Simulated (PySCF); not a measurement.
These are M06-2X/def2-TZVP // PBE0-D3(BJ)/def2-SVP run with PySCF 2.14.0 values and carry that method's errors. All species are isolated molecules in the gas phase. Delta-SCF ions had no search for a lower state. 

Reference species: [Al(CH3)3(NH3)] (neutral, multiplicity 1).

```yaml
HOMO–LUMO gap: 8.39 eV
dipole_moment: 4.95 D
vertical ionisation energy (Delta-SCF): 8.96 eV
HOMO: -7.96 eV
```

Changed species: [Al(CH3)3(NCH)] (adduct with NCH; the reference has adduct with NH3).

### Question
What does the change do to the HOMO–LUMO gap, dipole moment, vertical ionisation energy (Delta-SCF) and HOMO?

### Answer
the HOMO–LUMO gap decreases by 0.75 eV, to 7.64 eV; the dipole moment goes up by 1.36 D, to 6.31 D; the vertical ionisation energy (Delta-SCF) falls by 0.08 eV, to 8.88 eV; the HOMO rises by 0.05 eV, to -7.91 eV.
